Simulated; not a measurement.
Starting geometry of a relaxation: GeC(CH3)2, start arrangement: two intended bridges, folded.

```xyz
10

Ge    -0.6018    -0.7888    -1.1760
C     -0.6018    -0.7888     1.1760
C      1.1583    -0.7888     0.0000
H      1.5222    -0.7888     1.0275
H      1.5222    -1.6786    -0.5137
H      1.5222     0.1010    -0.5137
C     -1.0594     0.9185     0.0000
H     -1.1540     1.2714    -1.0275
H     -2.0171     1.0401     0.5137
H     -0.2908     1.5028     0.5137
```
Charge 0, spin multiplicity 1.

Does this structure survive relaxation with B3LYP (VWN5)-D3(BJ)/def2-TZVP, restricted, and what comes out?

After 19 energy evaluations the energy has fallen by 128.1 kcal/mol and the atoms rearrange to a network that is three-dimensional, 9 bonds (1 C with 3 neighbours, 2 C with 4 neighbours, 1 Ge with 1 neighbour), SMILES C[C](C)=[Ge]. Against the start: No longer counted as bonds: Ge1–C3 (2.12 → 2.92 Å), Ge1–C7 (2.12 → 2.92 Å). Newly counted as bonds: Ge1–C2 (2.35 → 1.82 Å), C2–C3 (2.12 → 1.50 Å), C2–C7 (2.12 → 1.50 Å). The end point (C2v): minimum.

Final geometry:
Distances (Å): Ge1–C2 1.819, C2–C3 1.504, C2–C7 1.504, C3–H4 1.097, C3–H5 1.094, C3–H6 1.097, C7–H8 1.097, C7–H9 1.094, C7–H10 1.097; angles (°): Ge1–C2–C3 122.4, Ge1–C2–C7 122.3, C3–C2–C7 115.3, C2–C3–H4 110.8, C2–C3–H5 113.3, C2–C3–H6 110.9, H4–C3–H5 107.4, H4–C3–H6 106.7, H5–C3–H6 107.4, C2–C7–H8 110.9, C2–C7–H9 113.3, C2–C7–H10 110.8, H8–C7–H9 107.4, H8–C7–H10 106.7, H9–C7–H10 107.4.

The multiplicity was held at 1; other spin states were not compared, and one may lie lower. Bonds are judged by distance (1.2 times the sum of covalent radii, 1.32 for bridging hydrogen, 1.5 where pieces are held stiffly; atoms across a flat four-ring of two O, N, S or halogen bridges, and doubly bridged s-block atoms, are not joined).
